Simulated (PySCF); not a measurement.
Screening by computed properties: pick the candidate that meets the target.

All species are isolated and taken at one optimised geometry, non-relativistic unless stated; the electronic structure was computed with PySCF and density fitting.

Dipoles, sizes and rotational constants follow the conformer. The torsions of the flexible species, by atom-mapped SMILES:
- `[O:1]=[S:2](=[O:3])([F:4])[NH:5][S:6](=[O:7])(=[O:8])[CH:9]([F:10])[F:11]`: O1–S2–N5–S6 -33°, S2–N5–S6–O7 -41°, N5–S6–C9–F10 24°
- `[O:1]=[C:2]([O:3][C:4](=[O:5])[C:6]([F:7])([F:8])[F:9])[C:10]([F:11])([F:12])[F:13]`: O1–C2–O3–C4 1°, C2–O3–C4–O5 1°, O3–C4–C6–F7 -60°, O1–C2–C10–F11 120°
- `[cH:1]1[cH:2][cH:3][c:4](-[c:5]2[cH:6][n:7][cH:8][n:9][n:10]2)[cH:11][cH:12]1`: C3–C4–C5–C6 180°
- `[CH2:1]=[CH:2][C@@H:3]([CH3:4])[C:5](=[CH2:6])[CH:7]([F:8])[F:9]`: C1–C2–C3–C4 120°, C2–C3–C5–C6 -107°, C3–C5–C7–F8 -174°
- `[CH3:1][CH2:2][c:3]1[cH:4][p:5][c:6]([C:7]#[N:8])[s:9]1`: C1–C2–C3–C4 92°

The conformers of `CO/C=C/C[Si@@H](N)[SiH2]N` aren't listed.

Question: Wanted: dipole moment below 2 D (PBE0/pcSseg-1) and smallest rotational constant below 0.55 GHz (GFN2-xTB), at GFN2-xTB geometries. Which candidate meets both?
A. `C([C@H](C)C=C)(C(F)F)=C`
B. `O=C(OC(=O)C(F)(F)F)C(F)(F)F`
C. `O=S(=O)(F)NS(=O)(=O)C(F)F`
D. `CS(=O)(Cl)=O`
E. `CC(F)(F)C#N`
F. `C#Cc1ccoc1`
G. `c1(ccccc1)-c1nncnc1`

Answer: B. Computed values:
| species | dipole moment | smallest rotational constant |
| --- | --- | --- |
| C#Cc1ccoc1 | 0.45 D | 1.610 GHz |
| O=C(OC(=O)C(F)(F)F)C(F)(F)F | 1.03 D | 0.389 GHz |
| O=S(=O)(F)NS(=O)(=O)C(F)F | 1.33 D | 0.607 GHz |
| C([C@H](C)C=C)(C(F)F)=C | 2.37 D | 0.939 GHz |
| c1(ccccc1)-c1nncnc1 | 2.96 D | 0.489 GHz |
| CC(F)(F)C#N | 3.15 D | 2.836 GHz |
| CS(=O)(Cl)=O | 3.99 D | 2.637 GHz |

Question: Wanted: HOMO–LUMO gap below 5.5 eV (PBE0/pcSseg-1) and HOMO energy above -9.7 eV (PBE0/pcSseg-1), at GFN2-xTB geometries. Which candidate meets both?
A. `CCc1cpc(C#N)s1`
B. `C#Cc1ccoc1`
C. `C(/OC)=C\C[Si@@H](N)[SiH2]N`
D. `CC(F)(F)C#N`
E. `CS(=O)(=O)Cl`
F. `O=C(OC(=O)C(F)(F)F)C(F)(F)F`
G. `O=S(=O)(F)NS(=O)(=O)C(F)F`

Answer: A. Computed values:
| species | HOMO–LUMO gap | HOMO energy |
| --- | --- | --- |
| CCc1cpc(C#N)s1 | 4.80 eV | -7.31 eV |
| C(/OC)=C\C[Si@@H](N)[SiH2]N | 6.16 eV | -6.13 eV |
| C#Cc1ccoc1 | 6.30 eV | -6.72 eV |
| O=C(OC(=O)C(F)(F)F)C(F)(F)F | 6.73 eV | -9.47 eV |
| CS(=O)(=O)Cl | 7.62 eV | -9.17 eV |
| O=S(=O)(F)NS(=O)(=O)C(F)F | 9.50 eV | -9.88 eV |
| CC(F)(F)C#N | 10.14 eV | -10.55 eV |

Time and hardware: 9 timed runs behind this (PBE0/pcSseg-1 NMR shielding; inputs of 8 to 23 atoms) took 7.5 to 76 s of wall time each (median 32 s), on one thread of various Arm Neoverse processors (where recorded). Some hosts were shared, so the times are rough.
